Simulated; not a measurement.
Four-centre ligand exchange

Start structure (C2H7AlBrF, closed shell), relaxed at PBE0-D4/def2-TZVP:

Al1  (-0.102, 0.385, 0.176)
C2  (1.815, 0.136, 0.407)
C3  (-1.059, 0.253, -1.514)
F4  (-0.911, 1.151, 1.433)
H5  (-1.561, -0.913, 2.278)
Br6  (-1.070, -1.991, 1.479)
H7  (2.179, -0.735, -0.145)
H8  (2.089, 0.010, 1.457)
H9  (2.367, 1.004, 0.029)
H10  (-2.139, 0.175, -1.369)
H11  (-0.877, 1.139, -2.133)
H12  (-0.732, -0.613, -2.097)
(Å)

The step: C₂H₆AlF ([CH3][Al]([CH3])[F]) + HBr → CH₃AlBrF ([CH3][Al]([F])[Br]) + CH₄; bonds formed: C2–H5; dative contacts that become bonds: Al1–Br6; bonds broken: Al1–C2, H5–Br6. Program: an electronic-structure code. Basis: def2-TZVPP and def2-QZVPP. Cores are frozen in the correlated methods. Filled d shells of the heavier atoms are correlated. The def2 sets are not built for correlating such inner shells, so the correlated values are less sure here. Extrapolation: Hartree–Fock as exp(−7.88 √X), correlation as X^−2.97. Energies below are by CCSD(T) at an estimated basis limit (MP2 extrapolated from triple and quadruple zeta, plus CCSD(T) − MP2 in triple zeta).

(1) What are the electronic barrier and the energy of the step, from the start structure to the end structure? (An estimate is asked for; the value comes from the calculation.)

No T1 diagnostic of these runs exceeds 0.010.

Answers

(1) Computed: Barrier 9.56 kcal/mol; step energy -36.90 kcal/mol (downhill); reverse barrier, their difference, 46.46 kcal/mol. Barrier and step energy count from the start structure, the reverse barrier from the end structure.

The saddle point: One imaginary mode of 415i cm⁻¹.
```json
{"pair": "Al1–Br6", "start (Å)": "2.88", "saddle (Å)": "2.68", "end (Å)": "2.26"}
{"pair": "C2–H5", "start (Å)": "4.00", "saddle (Å)": "1.75", "end (Å)": "1.10"}
{"pair": "Al1–C2", "start (Å)": "1.95", "saddle (Å)": "2.01", "end (Å)": "2.88"}
{"pair": "H5–Br6", "start (Å)": "1.43", "saddle (Å)": "1.54", "end (Å)": "3.07"}
```

Zero-point energy (harmonic, PBE0-D4): ZPE is 50.82 kcal/mol at the start and 50.36 kcal/mol at the saddle, so the barrier goes from 9.56 to 9.09 kcal/mol.

Labels in which every atom is bracketed show which atoms are joined, not bond orders.

For scale, one of the runs: CCSD(T)/def2-TZVPP, 281 basis functions, launched by `dft run in.yaml --threads 8 --pin off --events-out ev --progress --plain --max-ram 19148MiB`. The run took 4.2 min on 8 CPU threads of an Arm Neoverse V1 (shared host), with 8.3 GiB of host memory at its peak.
